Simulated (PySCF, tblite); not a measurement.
Parent: `[CH3:1][PH:2][CH2:3][CH:4]([CH3:5])[CH3:6]` with C1–P2–C3–C4 177°, P2–C3–C4–C5 63°, C5H13P.

Computed geometry: GFN2-xTB, gas phase. One conformer each, not checked by frequencies here.

```json
{"coordinate of the parent": "C1–P2", "value": "1.853 Å"}
{"coordinate of the parent": "P2–C3", "value": "1.864 Å"}
{"coordinate of the parent": "C3–C4", "value": "1.528 Å"}
{"coordinate of the parent": "C4–C5", "value": "1.525 Å"}
{"coordinate of the parent": "C4–C6", "value": "1.527 Å"}
{"coordinate of the parent": "C1–P2–C3", "value": "97.2°"}
{"coordinate of the parent": "P2–C3–C4", "value": "113.4°"}
{"coordinate of the parent": "C3–C4–C5", "value": "111.0°"}
{"coordinate of the parent": "C3–C4–C6", "value": "109.9°"}
{"coordinate of the parent": "C5–C4–C6", "value": "110.5°"}
```

**Question.** How does the shared frame change in `[CH3:1][C:2]#[C:3][PH:4][CH2:5][CH:6]([CH3:7])[CH3:8]` with C3–P4–C5–C6 -92°, P4–C5–C6–C7 60°, C7H13P? Atoms pair as C1 = C3, P2 = P4, C3 = C5, C4 = C6, C5 = C8, C6 = C7 (parent first).

**Answer.** 
| parent | relative | value in the relative | change |
| --- | --- | --- | --- |
| C1–P2 | C3–P4 | 1.765 Å | -0.088 |
| P2–C3 | P4–C5 | 1.874 Å | +0.010 |
| C3–C4 | C5–C6 | 1.530 Å | +0.002 |
| C4–C5 | C6–C8 | 1.526 Å | +0.001 |
| C4–C6 | C6–C7 | 1.525 Å | -0.002 |
| C1–P2–C3 | C3–P4–C5 | 99.3° | +2.1 |
| P2–C3–C4 | P4–C5–C6 | 113.6° | +0.2 |
| C3–C4–C5 | C5–C6–C8 | 110.6° | -0.4 |
| C3–C4–C6 | C5–C6–C7 | 110.9° | +1.0 |
| C5–C4–C6 | C8–C6–C7 | 110.4° | -0.1 |

Of the parent's bonds, C1–P2 changes most (-0.088 Å). Bonds of the relative outside the shared frame: C1–C2 1.446, C2≡C3 1.205 Å. Point group C1 → C1.

**Question.** How does the shared frame change in `[CH3:1][CH:2]([CH3:3])[CH2:4][PH:5][CH2:6][C:7]([F:8])([F:9])[F:10]` with C1–C2–C4–P5 176°, C2–C4–P5–C6 179°, C4–P5–C6–C7 82°, C6H12F3P? Atoms pair as C1 = C6, P2 = P5, C3 = C4, C4 = C2, C5 = C3, C6 = C1 (parent first).

**Answer.** 
```
  parent  relative  value in the relative  change
   C1–P2     C6–P5                1.881 Å  +0.028
   P2–C3     P5–C4                1.859 Å  -0.005
   C3–C4     C4–C2                1.530 Å  +0.002
   C4–C5     C2–C3                1.525 Å   0.000
   C4–C6     C2–C1                1.527 Å   0.000
C1–P2–C3  C6–P5–C4                  98.3°    +1.1
P2–C3–C4  P5–C4–C2                 112.1°    -1.3
C3–C4–C5  C4–C2–C3                 111.2°    +0.2
C3–C4–C6  C4–C2–C1                 109.6°    -0.3
C5–C4–C6  C3–C2–C1                 110.7°    +0.2
```

Of the parent's bonds, C1–P2 changes most (+0.028 Å). Bonds of the relative outside the shared frame: C6–C7 1.506, C7–F8 1.345, C7–F9 1.340, C7–F10 1.343 Å. Point group C1 → C1.

**Question.** How does the shared frame change in `[CH3:1][CH:2]([CH3:3])[CH2:4][PH:5][P:6]([CH3:7])[CH3:8]` with C1–C2–C4–P5 -63°, C2–C4–P5–P6 -151°, C4–P5–P6–C7 175°, C6H16P2? Atoms pair as P2 = P5, C3 = C4, C4 = C2, C5 = C1, C6 = C3 (parent first).

**Answer.** 
```csv
parent,relative,value in the relative,change
P2–C3,P5–C4,1.866 Å,+0.002
C3–C4,C4–C2,1.529 Å,+0.001
C4–C5,C2–C1,1.525 Å,0.000
C4–C6,C2–C3,1.527 Å,0.000
P2–C3–C4,P5–C4–C2,113.0°,-0.4
C3–C4–C5,C4–C2–C1,111.0°,0.0
C3–C4–C6,C4–C2–C3,109.7°,-0.2
C5–C4–C6,C1–C2–C3,110.6°,+0.1
```

No shared bond changes by more than 0.004 Å. Bonds of the relative outside the shared frame: P5–P6 2.186, P6–C7 1.853, P6–C8 1.856 Å. Point group C1 → C1.
